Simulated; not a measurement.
Task: Charge is removed step by step from the 5s level of the tin ion Sn+, starting from [Kr] 4d10 5s2 5p1. All-electron calculation, scalar-relativistic Kohn-Sham, PBE, spin-unpolarised, spherical densities, point nucleus. Program: a radial shooting solver on a logarithmic mesh with Libxc functionals. At the starting occupation the eigenvalue is -17.812 eV. Estimate the energy to remove one whole electron from this level, the eigenvalue at the end, and how far E(n) bends from a straight line.

Result: Delta-SCF 22.324 eV; final eigenvalue -26.968 eV; the deviation from the straight line is -1.145 eV at 0.5 electron removed, the largest on the grid computed. Slater's transition state (half an electron removed) gives 22.297 eV. Integrating minus the eigenvalue over the occupation (Janak's theorem) gives 22.328 eV. In this scalar-relativistic scheme the density is built from large components alone, so the theorem holds only approximately. The mean slope of the eigenvalue, de/dn, is 9.16 eV per electron.

Run times: 5 timed runs behind this needed 0.12 to 0.14 s of wall time each (median 0.12 s), on one thread of Intel Xeon Platinum 8375C. The hosts were shared with other jobs.
